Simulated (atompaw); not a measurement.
Building the PAW (atompaw) potential for Re (Z = 75) (PBE, scalar-relativistic).

Input for atompaw 4.2.0.5:

```
Re 75
GGA-PBE scalarrelativistic loggrid 2001 logderivrange -8 5 326
6 6 5 4 0 0
6 1 0
5 2 5
0 0 0
c
c
c
c
v
v
c
c
c
v
v
c
c
v
c
2
2.75 2.20 2.00 2.20
n
n
y
0.4
n
custom polynom gramschmidtortho besselshape
3 1 vpsmatchnc
1.85
2.75
1.80
2.75
2.75
2.75
PWSCFOUT
UPFDX 0.0125d0 UPFXMIN -7.d0 UPFZMESH 75.d0
END
```

Command:

```bash
atompaw < Re.input > Re.log
```

The program printed (summary file):

```
Completed calculations for Re (AE)

 Exchange-correlation type: GGA, Perdew-Burke-Ernzerhof

 Radial integration grid is logarithmic
 r0 =   9.1227854E-05 h =   6.8420890E-03   n =      2001 rmax =   8.0000000E+01

 Scalar relativistic calculation

 AEatom converged in  44 iterations
   nz     =  75.00
   delta  =       3.098581030339E-15

 All Electron Orbital energies:
  n  l      occupancy      energy
  1  0      2.0000000E+00 -5.2674777E+03
  2  0      2.0000000E+00 -9.1326824E+02
  3  0      2.0000000E+00 -2.1143885E+02
  4  0      2.0000000E+00 -4.4125076E+01
  5  0      2.0000000E+00 -6.2658813E+00
  6  0      2.0000000E+00 -4.3683800E-01
  2  1      6.0000000E+00 -7.9689825E+02
  3  1      6.0000000E+00 -1.7713132E+02
  4  1      6.0000000E+00 -3.2874434E+01
  5  1      6.0000000E+00 -3.4552262E+00
  6  1      0.0000000E+00 -9.6916237E-02
  3  2      1.0000000E+01 -1.3827117E+02
  4  2      1.0000000E+01 -1.8766549E+01
  5  2      5.0000000E+00 -3.9446221E-01
  4  3      1.4000000E+01 -3.1096114E+00

 Total energy
   Total                    :   -33384.45519616325328

 ---
 Completed calculations for Re (SC)

 Exchange-correlation type: GGA, Perdew-Burke-Ernzerhof

 Radial integration grid is logarithmic
 r0 =   9.1227854E-05 h =   6.8420890E-03   n =      2001 rmax =   8.0000000E+01

 Scalar relativistic calculation

 SCatom converged in   4 iterations
   nz     =  75.00
   delta  =       8.629564321689E-16

 Valence Electron Orbital energies:
  n  l      occupancy      energy
   5  0      2.0000000E+00 -6.2658813E+00
   6  0      2.0000000E+00 -4.3683800E-01
   5  1      6.0000000E+00 -3.4552262E+00
   6  1      0.0000000E+00 -9.6916237E-02
   5  2      5.0000000E+00 -3.9446221E-01

 Total energy
   Total                    :   -33384.45519616615638
   Valence                  :     -794.77454255936664

 PAW parameters:
       lmax =            2
         rc =    2.7612595444056787
        irc =         1509
   rc_shape =    2.2031532400635014
    rc_vloc =    2.0018989718802893
    rc_core =    2.2031532400635014
   Vloc: VPS match (norm-conservation) with l= 3;e=   1.0000E+00
   Projector type: polynomial pseudization + Gram-Schmidt ortho.
   Bessel compensation charge shape zeroed at   2.2032E+00

 Number of basis functions     6
 No.   n  nodes  l      Energy         Cp coeff         Occ
  1    5    4    0   -0.6265881E+01  0.1000000E+01  0.2000000E+01
  2    6    5    0   -0.4368380E+00  0.6925734E+00  0.2000000E+01
  3    5    3    1   -0.3455226E+01  0.1000000E+01  0.6000000E+01
  4    6    4    1   -0.9691624E-01  0.1187191E+01  0.0000000E+00
  5    5    2    2   -0.3944622E+00  0.1000000E+01  0.5000000E+01
  6  999    3    2    0.4000000E+00  0.2696609E+00  0.0000000E+00

 Eigenvalues of overlap operator (in the basis of projectors):
    1        2.61671455E-01
    2        5.76641685E-01
    3        7.11003176E-01
    4        1.16296352E+02
    5        5.49136616E+02
    6        6.40421688E+03

 Orbital leakage outside PAW augmentation regions
   orb  is_core?  %out_of_sphere
   1 0    T           0.00
   2 0    T           0.00
   3 0    T           0.00
   4 0    T           0.00
   5 0    F           0.03
   6 0    F          56.03
   2 1    T           0.00
   3 1    T           0.00
   4 1    T           0.00
   5 1    F           0.36
   6 1    F          87.38
   3 2    T           0.00
   4 2    T           0.00
   5 2    F          15.31
   4 3    T           0.01

 Summary of PAW energies
   Total valence energy     :   -794.77455602622899
   Smooth energy            :     -5.32456180179422
   One center               :   -789.44999422443482
   Smooth kinetic           :     35.60038954674155
   Vloc energy              :    -40.21819425075287
   Smooth exch-corr         :    -14.47418029412392
   One-center xc            :   -646.26708874308497
```

The run took about 14 s on one core of a shared server CPU.
